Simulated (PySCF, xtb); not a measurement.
Ga(H)(F)2(OH2) (F2GaH3O), SMILES O.[F][GaH][F] (of its parts, which are bonded in the computed structure), neutral, multiplicity 1.

Harmonic wavenumbers (cm⁻¹) from GFN2-xTB (xtb 6.7.1) at its own minimum, in rising order: 122, 130, 146, 153, 257, 353, 411, 435, 474, 475, 476, 1420, 1996, 3459, 3478.

Task: What does B3LYP-D3(BJ)/def2-SVP (PySCF) give at its own minimum? (An estimate is asked for; the answer gives what the named calculation found.)

Result: 96, 172, 203, 315, 332, 538, 569, 629, 660, 669, 709, 1616, 2061, 3703, 3785. Paired by order, the mean absolute difference is 155 cm⁻¹ and the zero-point energies are 19.7 and 23.0 kcal/mol.
